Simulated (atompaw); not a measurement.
**LDA (PW92) PAW (atompaw) dataset for hafnium (Hf), scalar-relativistic all-electron reference.**

atompaw 4.2.0.5 was run on this input:

```
Hf 72
LDA-PW scalarrelativistic loggrid 2001 logderivrange -7 5 301
6 6 5 4 0 0
6 1 0
5 2 2
0 0 0
c
c
c
c
v
v
c
c
c
v
v
c
c
v
v
3
2.35 1.90 2.25 2.15
n
n
y
4.75
n
y
-0.8
n
custom polynom2 7 10 vanderbiltortho sinc
bessel
1.65
2.35
1.95
0.50
2.35
2.35
0.90
0.90
PWSCFOUT
UPFDX 0.0125d0 UPFXMIN -7.d0 UPFZMESH 72.d0
END
```

Command:

```bash
atompaw < Hf.input > Hf.log
```

The program printed (summary file):

```
[... start of the log left out ...]
         rc =    2.3501058710179126
        irc =         1484
   rc_shape =    1.9020565865157124
    rc_vloc =    2.2558351844578839
    rc_core =    2.1506211993138438
   Vloc: truncated form - Vps(r)=A.sin(qr)/r for r<rc
   Projector type: improved polynomial pseudization + Vanderbilt ortho.
   Sinc^2 compensation charge shape zeroed at   1.9021E+00

 Number of basis functions     8
 No.   n  nodes  l      Energy         Cp coeff         Occ
  1    5    4    0   -0.4937253E+01 -0.2249145E+00  0.2000000E+01
  2    6    5    0   -0.3867107E+00  0.7128993E+01  0.2000000E+01
  3    5    3    1   -0.2625022E+01 -0.3883338E+00  0.6000000E+01
  4    6    4    1   -0.1076787E+00 -0.1961095E-04  0.0000000E+00
  5    5    2    2   -0.2109518E+00  0.6620833E+02  0.2000000E+01
  6  999    3    2    0.4750000E+01 -0.2425262E+02  0.0000000E+00
  7    4    0    3   -0.1251963E+01 -0.5135682E+01  0.1400000E+02
  8  999    1    3   -0.8000000E+00 -0.9581268E+01  0.0000000E+00

 Eigenvalues of overlap operator (in the basis of projectors):
    1       -1.48043406E-03
    2        3.19010419E-01
    3        4.37965934E-01
    4        1.57541851E+00
    5        1.57606093E+00
    6        3.88797261E+01
    7        5.99559980E+01
    8        1.97810229E+04

The overlap operator has at least one negative eigenvalue!
It might be not positive definite...
Program is stopping.
This probably means that your projectors are too similar
or that your PAW basis is incomplete.
Advice: try to change your input parameters (f.i. : reference energies).
```

The run stopped because the overlap operator built from these waves and projectors is not positive definite.

The run took about 38 s on one core of a shared server CPU.
